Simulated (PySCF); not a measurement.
B3LYP has the VWN-RPA correlation part, as in Gaussian. 

Computed with PySCF with B3LYP-D3(BJ)/def2-TZVP.

```python
import json, numpy as np
from pyscf import gto, dft
from fastk import lowrank_exchange
atoms = """
Si    -0.236034     0.008590     0.416236
Br     1.938222    -0.074133    -0.097224
H     -0.804313     1.254090    -0.158187
H     -0.897877    -1.188547    -0.160825
"""
def scf(charge, spin, dm0=None):
    mol = gto.M(atom=atoms, basis='def2-tzvp', ecp={}, charge=charge, spin=spin, verbose=4, max_memory=3780)
    mf = dft.KS(mol, xc='b3lyp').density_fit(auxbasis="def2-universal-jkfit")
    mf.disp = 'd3bj'
    mf.grids.level = 3
    mf.conv_tol = 1e-8
    mf.max_cycle = 60
    mf.kernel(dm0)
    if not mf.converged:
        mf = mf.newton().run(mf.mo_coeff, mf.mo_occ).undo_soscf()
    return mf
mf = scf(0, 1)
lowrank_exchange(mf)  # same exchange matrices as the stock routine, built faster for response steps
mo, _, stable, _ = mf.stability(return_status=True)
if not stable:
    mf.kernel(mf.make_rdm1(mo, mf.mo_occ))
e, occ = np.ravel(mf.mo_energy), np.ravel(mf.mo_occ)
ev = 27.211386245988
occupied, empty = np.sort(e[occ > 0]) * ev, np.sort(e[occ == 0]) * ev
print("highest occupied levels (eV):", np.round(occupied[-6:], 3))
print("lowest empty levels (eV):", np.round(empty[:6], 3))
res = dict(converged=bool(mf.converged), energy=mf.e_tot, dispersion=float(mf.get_dispersion()) if mf.do_disp() else 0.0, nlc=bool(mf.do_nlc()), nao=mf.mol.nao, cycles=mf.cycles,
           occupied=occupied[-8:].tolist(), empty=empty[:8].tolist(), dipole=mf.dip_moment().tolist(), s2=float(mf.spin_square()[0]),
           mulliken=mf.mulliken_pop(verbose=3)[1].tolist(), meta_lowdin=mf.mulliken_meta(verbose=3)[1].tolist())
res["spin_pop"] = mf.mulliken_spin_pop(verbose=3)[1].tolist()
json.dump(res, open("result.json", "w"))
```

Output (fastk is a local helper that only speeds up exchange builds; the second block of atomic charges is the meta-Löwdin one):

```
nuclear repulsion = 138.335960569256
number of shells = 37
number of NR pGTOs = 182
number of NR cGTOs = 97
basis = def2-tzvp
ecp = {}

******** <class 'pyscf.df.df_jk.DFUKS'> ********
method = DFUKS
initial guess = minao
damping factor = 0
level_shift factor = 0
DIIS = <class 'pyscf.scf.diis.CDIIS'>
diis_start_cycle = 1
diis_space = 8
diis_damp = 0
SCF conv_tol = 1e-08
SCF conv_tol_grad = None
SCF max_cycles = 60
direct_scf = False
number electrons alpha = 26  beta = 25
XC library pyscf.dft.libxc version 7.1.2
    S. Lehtola, C. Steigemann, M. J. T. Oliveira, and M. A. L. Marques,  SoftwareX 7, 1–5 (2018)
XC functionals = b3lyp
    P. J. Stephens, F. J. Devlin, C. F. Chabalowski, and M. J. Frisch,  J. Phys. Chem. 98, 11623 (1994)
radial grids:
    Treutler-Ahlrichs [JCP 102, 346 (1995); DOI:10.1063/1.469408] (M4) radial grids

becke partition: Becke, JCP 88, 2547 (1988); DOI:10.1063/1.454033
grids dens level: 3
symmetrized grids: False
small_rho_cutoff = 0
tot grids = 59224
******** <class 'pyscf.df.df.DF'> ********
auxbasis = def2-universal-jkfit
Calc dispersion correction with DFTD3.
Parameters: xc=b3lyp, version=d3bj, atm=False
init E= -2863.82272414027
  alpha nocc = 26  HOMO = -0.174650656833849  LUMO = -0.0401992137213441
  beta  nocc = 25  HOMO = -0.320430683347535  LUMO = -0.174650656833846

WARN: HOMO -0.174650656833849 >= LUMO -0.174650656833846

cycle= 1 E= -2864.8896262049  delta_E= -1.07  |g|= 0.229  |ddm|=  1.2
  alpha nocc = 26  HOMO = -0.243821828720074  LUMO = -0.0270043234278976
  beta  nocc = 25  HOMO = -0.290558721838392  LUMO = -0.14818215876037
  HOMO = -0.24382182872  LUMO = -0.14818215876  gap/eV = 2.60249
cycle= 2 E= -2864.8922610345  delta_E= -0.00263  |g|= 0.161  |ddm|= 0.329
  alpha nocc = 26  HOMO = -0.223087065802606  LUMO = -0.0131661618397469
  beta  nocc = 25  HOMO = -0.306962136242781  LUMO = -0.119602578551886
  HOMO = -0.223087065803  LUMO = -0.119602578552  gap/eV = 2.81596
cycle= 3 E= -2864.90236455544  delta_E= -0.0101  |g|= 0.0561  |ddm|= 0.188
  alpha nocc = 26  HOMO = -0.229604511148455  LUMO = -0.0162116720942809
  beta  nocc = 25  HOMO = -0.302801856910833  LUMO = -0.124533489784358
  HOMO = -0.229604511148  LUMO = -0.124533489784  gap/eV = 2.85913
cycle= 4 E= -2864.90404369853  delta_E= -0.00168  |g|= 0.00581  |ddm|= 0.0518
  alpha nocc = 26  HOMO = -0.231347667646391  LUMO = -0.0166051597882646
  beta  nocc = 25  HOMO = -0.304205047284485  LUMO = -0.123291539870355
  HOMO = -0.231347667646  LUMO = -0.12329153987  gap/eV = 2.94036
cycle= 5 E= -2864.90407152261  delta_E= -2.78e-05  |g|= 0.00225  |ddm|= 0.0124
  alpha nocc = 26  HOMO = -0.231134809490129  LUMO = -0.0162081558285401
  beta  nocc = 25  HOMO = -0.303474842254085  LUMO = -0.122683025357299
  HOMO = -0.23113480949  LUMO = -0.122683025357  gap/eV = 2.95112
cycle= 6 E= -2864.90407443635  delta_E= -2.91e-06  |g|= 0.000567  |ddm|= 0.00324
  alpha nocc = 26  HOMO = -0.231144591097779  LUMO = -0.0161945005377842
  beta  nocc = 25  HOMO = -0.303533918004627  LUMO = -0.1225633877497
  HOMO = -0.231144591098  LUMO = -0.12256338775  gap/eV = 2.95465
cycle= 7 E= -2864.90407472531  delta_E= -2.89e-07  |g|= 0.000131  |ddm|= 0.00086
  alpha nocc = 26  HOMO = -0.2311755862168  LUMO = -0.016208620015032
  beta  nocc = 25  HOMO = -0.303524048347848  LUMO = -0.122576280277723
  HOMO = -0.231175586217  LUMO = -0.122576280278  gap/eV = 2.95514
cycle= 8 E= -2864.90407474791  delta_E= -2.26e-08  |g|= 3.06e-05  |ddm|= 0.000297
  alpha nocc = 26  HOMO = -0.231177598878224  LUMO = -0.0162059589504686
  beta  nocc = 25  HOMO = -0.303525305732506  LUMO = -0.122575837664025
  HOMO = -0.231177598878  LUMO = -0.122575837664  gap/eV = 2.95520
cycle= 9 E= -2864.9040747491  delta_E= -1.19e-09  |g|= 8.03e-06  |ddm|= 6.58e-05
  alpha nocc = 26  HOMO = -0.231175373591407  LUMO = -0.0162040614751167
  beta  nocc = 25  HOMO = -0.303524713861002  LUMO = -0.122573720613497
  HOMO = -0.231175373591  LUMO = -0.122573720613  gap/eV = 2.95520
Extra cycle  E= -2864.90407474917  delta_E= -6.96e-11  |g|= 6.68e-06  |ddm|= 1.57e-05
converged SCF energy = -2864.90407474917  <S^2> = 0.75195597  2S+1 = 2.001955
uhf_internal: lowest eigs of H = [0.26808913 0.29356314 0.31172612]
<class 'pyscf.df.df_jk.DFUKS'> wavefunction is stable in the internal stability analysis
highest occupied levels (eV): [-10.143  -8.945  -8.627  -8.326  -8.259  -6.291]
lowest empty levels (eV): [-3.335 -0.719 -0.441  0.753  0.793  0.956]
Calc dispersion correction with DFTD3.
Parameters: xc=b3lyp, version=d3bj, atm=False
Dipole moment(X, Y, Z, Debye): -1.15438,  0.04393,  0.26098
 ** Mulliken atomic charges   ( Nelec_alpha | Nelec_beta ) **
charge of  0Si =      0.23830  (     7.28740      6.47431 )
charge of  1Br =     -0.20585  (    17.64972     17.55613 )
charge of  2H =     -0.01622  (     0.53144      0.48478 )
charge of  3H =     -0.01622  (     0.53144      0.48478 )
 ** Mulliken pop alpha/beta on meta-lowdin orthogonal AOs **
 ** Mulliken atomic charges   ( Nelec_alpha | Nelec_beta ) **
charge of  0Si =      0.37834  (     7.23356      6.38810 )
charge of  1Br =     -0.22866  (    17.66267     17.56599 )
charge of  2H =     -0.07484  (     0.55189      0.52295 )
charge of  3H =     -0.07484  (     0.55189      0.52295 )
 ** Mulliken Spin Density (per atom)  **
spin density of  0 Si =      0.81309
spin density of  1 Br =      0.09359
spin density of  2 H =      0.04666
spin density of  3 H =      0.04666
```

Cost: about 60 core-seconds (a rough figure).
